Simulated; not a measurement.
The numbers below are computed, except where a source is named.
Rn XXXVII, 50 electrons, occupied as [Kr] 4d10 4f3.5 5d0.5 (fractional occupations, a model configuration). Level of theory: Dirac Kohn-Sham, BLYP, spin-unpolarised, spherical densities, finite nucleus; open shells fill j = l - 1/2 first; Fermi nuclear charge, rms radius 5.6915 fm (a radial shooting solver on a logarithmic mesh with Libxc functionals).

Spin-orbit splittings of the eigenvalues, e(l+1/2) - e(l-1/2), with zeta = 2 splitting/(2l+1) and mean radii in bohr:

| shell | occ. | splitting (eV) | zeta (eV) | <r> j=l-1/2 | <r> j=l+1/2 |
|---|---|---|---|---|---|
| 2p | 6 | 2751 | 1834 | 0.05103 | 0.06045 |
| 3p | 6 | 627.9 | 418.6 | 0.1526 | 0.1693 |
| 3d | 10 | 131.5 | 52.61 | 0.1466 | 0.1517 |
| 4p | 6 | 181.0 | 120.7 | 0.3375 | 0.3658 |
| 4d | 10 | 36.31 | 14.53 | 0.3574 | 0.3654 |
| 4f | 3.5 | 10.23 | 2.924 | 0.3399 | 0.3434 |
| 5p | 0 | 67.44 | 44.96 | 0.6259 | 0.6649 |
| 5d | 0.5 | 13.78 | 5.510 | 0.6774 | 0.6879 |

Timing: the run behind this needed 0.11 s of wall time on one thread (processor not recorded).
